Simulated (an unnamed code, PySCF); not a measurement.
CH7Cl2NSi2, singlet, geometry from GFN2-xTB. Base run: PySCF with CASSCF(2,3)/STO-3G.

The PySCF input:
```python
from pyscf import gto, scf, mcscf
import numpy

mol = gto.M(
    atom='''
Si    0.92243499   -0.44924558    0.29613087
Cl    1.97985342   -1.14415994   -1.27010479
Cl    1.45151996    1.43077180    0.74944620
N    -0.73267976   -0.45088264   -0.15932778
Si   -2.05532492    0.51412715    0.45433851
C    -3.62753922   -0.22916581   -0.29268547
H     1.19589558   -1.29068274    1.45181135
H    -0.98966460   -1.13475271   -0.85312861
H    -2.03773601    0.40718811    1.91651575
H    -1.87047623    1.90616551    0.03523012
H    -4.50140020    0.31462634    0.04953430
H    -3.75621218   -1.26892392   -0.00591330
H    -3.61930122   -0.18319073   -1.37801802
''',
    basis='sto-3g',
    verbose=4,
)

mf = scf.RHF(mol)
mf.kernel()
mc = mcscf.CASSCF(mf, 3, 2)
mc.fix_spin_(ss=0.0)
mc.kernel()
occ = numpy.linalg.eigvalsh(mc.fcisolver.make_rdm1(mc.ci, mc.ncas, mc.nelecas))[::-1]
ss = mc.fcisolver.spin_square(mc.ci, mc.ncas, mc.nelecas)[0]
print('natural occupations', occ.round(4), ' <S^2>', round(ss, 4))
```

Programs used: unnamed code, PySCF; a row that names a program was run with it.

Each row names what was changed in the base input (with any setting that the change needs).

```tsv
change	ΔE vs base (mEh)	natural occupations	<S^2> of the state	outcome
base	0.000	1.98 0.02 0.00	0.00	converged
code = unnamed; correction = SC-NEVPT2, all electrons	?	-	-	converged
active space = 4 electrons, 5 orbitals	-17.996	1.98 1.98 0.02 0.02 0.00	0.00	converged
orbitals = fixed (CASCI)	?	2.00 0.00 0.00	0.00	converged
active space = 6 electrons, 7 orbitals	-41.634	1.99 1.98 1.98 0.02 0.02 0.02 0.00	0.00	converged
start = MP2 natural orbitals	0.000	1.98 0.02 0.00	0.00	converged
fix_spin_ = off	4.554	1.99 0.01 0.00	0.00	converged
orbitals = fixed (CASCI); correction = SC-NEVPT2	-169.2	2.00 0.00 0.00	0.00	converged
active space = 2 electrons, 4 orbitals	-	-	-	not converged
solver = newton	0.000	1.98 0.02 0.00	0.00	converged
state_average = 2 states	?	-	-	converged
```

### Question
Fill in the missing entries.

### Answer

- code = unnamed; correction = SC-NEVPT2, all electrons, ΔE vs base (mEh): -174.2
- orbitals = fixed (CASCI), ΔE vs base (mEh): 11.982
- state_average = 2 states, ΔE vs base (mEh): 24.533

Active orbitals are taken around the Fermi level unless the row says otherwise; CASSCF can end in different local minima, and two programs can end on different orbitals. State-averaged rows give the lowest state.
